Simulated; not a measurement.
PBE against PBE0 for C3H7Al (SMILES C=[CH][AlH][CH3]), multiplicity 1. Each level is taken at its own relaxed geometries (where no basis is named, def2-TZVP; correlated levels with the program's default frozen cores; DFT functionals carry a dispersion term only where D3 is named).

The structure compared is the lowest at PBE0 among those that both levels reach and that pass the checks made (modes over 15 cm⁻¹, clear bonding, no singlet with degenerate open orbitals and, where defined, T1 under 0.022 for singlets or 0.03 for open shells and <S²> within 0.1 of the pure value). Its geometry at PBE:

```xyz
11

C      1.4123    -1.7921     0.7940
C      1.1517    -0.5688     0.2952
Al    -0.6930    -0.0129    -0.0367
C     -1.1857     1.7446    -0.7604
H      0.6091    -2.5012     1.0249
H      2.4276    -2.1532     0.9988
H      2.0199     0.0739     0.0949
H     -1.8177    -1.0979     0.3222
H     -1.8755     2.2702    -0.0796
H     -0.3224     2.4021    -0.9381
H     -1.7263     1.6353    -1.7152
```
Charge 0, spin multiplicity 1.

```tsv
quantity	PBE	PBE0	MP2
[CH2][CH][AlH][CH3] (Cs) above [CH2][CH][AlH][CH3] (Cs) [another conformation, C–Al–C–C torsions 0° against 180°] (kcal/mol)	0.3	___	0.2
mean Al–H bond (Å)	1.603	___	1.585
mean C–Al bond (Å)	1.959	___	1.953
mean C–C bond (Å)	1.347	___	1.347
mean C–H bond (Å)	1.099	___	1.091
highest mode (cm⁻¹)	3092	___	3215
harmonic zero-point energy (kcal/mol)	50.99	___	52.99
```

Task: Estimate the withheld PBE0 values from the levels shown.

Result: 
- [CH2][CH][AlH][CH3] (Cs) above [CH2][CH][AlH][CH3] (Cs) [another conformation, C–Al–C–C torsions 0° against 180°] (kcal/mol), PBE0: 0.3
- mean Al–H bond (Å), PBE0: 1.593
- mean C–Al bond (Å), PBE0: 1.948
- mean C–C bond (Å), PBE0: 1.337
- mean C–H bond (Å), PBE0: 1.092
- highest mode (cm⁻¹), PBE0: 3183
- harmonic zero-point energy (kcal/mol), PBE0: 52.53

PBE − PBE0: [CH2][CH][AlH][CH3] (Cs) above [CH2][CH][AlH][CH3] (Cs) [another conformation, C–Al–C–C torsions 0° against 180°] (kcal/mol) 0.0; mean Al–H bond (Å) +0.010; mean C–Al bond (Å) +0.011; mean C–C bond (Å) +0.010; mean C–H bond (Å) +0.007; highest mode (cm⁻¹) -90; harmonic zero-point energy (kcal/mol) -1.54.

Energy differences are electronic, without zero-point terms. The ab initio and DFT runs are restricted. MP2 started from a stationary point reached with PBE0/def2-TZVP. Only some starts were tried; other isomers or loose complexes may lie lower. Modes are matched by rank, not by symmetry. 

PBE0 is itself an approximate functional, so these are differences between two approximations. Differences are taken before rounding.
The multiplicity was held at 1; other spin states were not compared, and one may lie lower.
Bonds are judged by distance (1.2 times the sum of covalent radii, 1.32 for bridging hydrogen, 1.5 where pieces are held stiffly; atoms across a flat four-ring of two O, N, S or halogen bridges, and doubly bridged s-block atoms, are not joined).
